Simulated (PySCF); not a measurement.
An unknown is described by computed data only.

Formula: C3H9BO.

- Valence photoelectron: vertical ionisation energy: 10.41 eV [ΔSCF CAM-B3LYP/def2-SVPD]
- UV, strongest line: among the 10 lowest singlet transitions: S2 at 7.43 eV (167 nm, f = 0.029) [TDDFT CAM-B3LYP/def2-SVPD]
- XPS: B1s 196.2, C1s 289.8, C1s 290.2, C1s 290.5, O1s 538.9 eV [ΔSCF SCAN, pcX-2 on the ionised atom, pcseg-1 elsewhere, spin-free X2C]
- Rotational structure: rotational constants A, B, C: 6.726, 3.432, 2.613 GHz [PBE0-D3(BJ)/def2-SVP]
- UV, first state: lowest singlet excitation: 6.93 eV (179 nm, f = 0.002) [TDDFT CAM-B3LYP/def2-SVPD]
- 13C NMR: chemical shifts (computed TMS as zero) by class: 15.3 (1 C), 11.1 (1 C), 5.8 (1 C) ppm [GIAO PBE0/pcSseg-1]
- Triplet: lowest triplet excitation (Tamm–Dancoff): 6.45 eV [TDA CAM-B3LYP/def2-SVPD]
- Couplings: largest of the computed one-bond spin–spin couplings (means over like bonds): 13C–1H +132.6 (×3), 13C–1H +124.4 (×2), 13C–1H +122.9 (×3), 17O–1H -75.8, 13C–11B +61.8, 13C–11B +55.4, 13C–13C +32.3, 17O–11B -1.0 Hz [B3LYP/pcJ-1, spin–dipole term left out for some pairs]
- Dipole: 1.43 D [CAM-B3LYP/def2-SVPD]

Electronic properties: PySCF, gas phase, density fitting. Levels stand in brackets. Isolated species at its PBE0-D3(BJ)/def2-SVP geometry (one conformer only). NMR values are class means; diastereotopic atoms form classes of their own.

Question: Give a SMILES that accounts for the data.

Answer: Numbering: `[CH3:1][CH2:2][B:3]([CH3:4])[OH:5]`. 3 carbons fall into 3 classes; from least to most shielded: sp3 carbon bound to boron [C2] (15.3 ppm), methyl carbon [C1] (11.1 ppm), sp3 carbon bound to boron [C4] (5.8 ppm). The couplings run between: +132.6 Hz, methyl carbon [C1] and its hydrogen (with 2 like pairs); +124.4 Hz, sp3 carbon bound to boron [C2] and its hydrogen (with 1 like pair); +122.9 Hz, sp3 carbon bound to boron [C4] and its hydrogen (with 2 like pairs); -75.8 Hz, boron-bound oxygen [O5] and its hydrogen; +61.8 Hz, sp3 carbon bound to boron [C2] and three-coordinate boron [B3]; +55.4 Hz, sp3 carbon bound to boron [C4] and three-coordinate boron [B3]; +32.3 Hz, methyl carbon [C1] and sp3 carbon bound to boron [C2]; -1.0 Hz, boron-bound oxygen [O5] and three-coordinate boron [B3]. The core levels belong to: B1s 196.2 eV, three-coordinate boron [B3]; C1s 289.8 eV, sp3 carbon bound to boron [C2]; C1s 290.2 eV, sp3 carbon bound to boron [C4]; C1s 290.5 eV, methyl carbon [C1]; O1s 538.9 eV, boron-bound oxygen [O5]. The first electron is taken from the HOMO, whose largest Löwdin shares are 0.26 on an sp3 carbon bound to boron, 0.22 on the three-coordinate boron, 0.15 on an sp3 carbon bound to boron and 0.11 on the boron-bound oxygen. The optimised geometry has point group C1 and is an asymmetric top. Structure: `CCB(C)O`. Computed isomers that give other values at the same levels: `CCBOC` (13C chemical shifts (computed TMS as zero) by class: 53.4 (1 C), 13.1 (1 C), 11.0 (1 C) ppm); `CBOCC` (rotational constant A: 16.501 GHz; this holds for the one conformer computed); `BOC(C)C` (rotational constant A: 7.641 GHz; this holds for the one conformer computed). The assignments are read from this structure; whether some other isomer fits the data as well wasn't checked.

Conformer computed: `[CH3:1][CH2:2][B:3]([CH3:4])[OH:5]`: C1–C2–B3–C4 -70°, H–O5–B3–C2 -179°.

Time and hardware: 8 timed runs behind this (inputs of 14 atoms) took 9.6 to 61 s of wall time each (median 24 s), on one thread of Arm Neoverse V1 or Arm Neoverse V2 (where recorded). For example: PBE0/pcSseg-1 NMR shielding (2 runs), 9.6 to 11 s each; B3LYP/pcJ-1 indirect spin-spin coupling, 21 s; PBE0-D3(BJ)/def2-SVP geometry optimisation (3 runs), 21 to 45 s each; TDDFT CAM-B3LYP/def2-SVPD, 61 s. Each time covers all that its run computed. Some hosts were shared, so the times are rough.
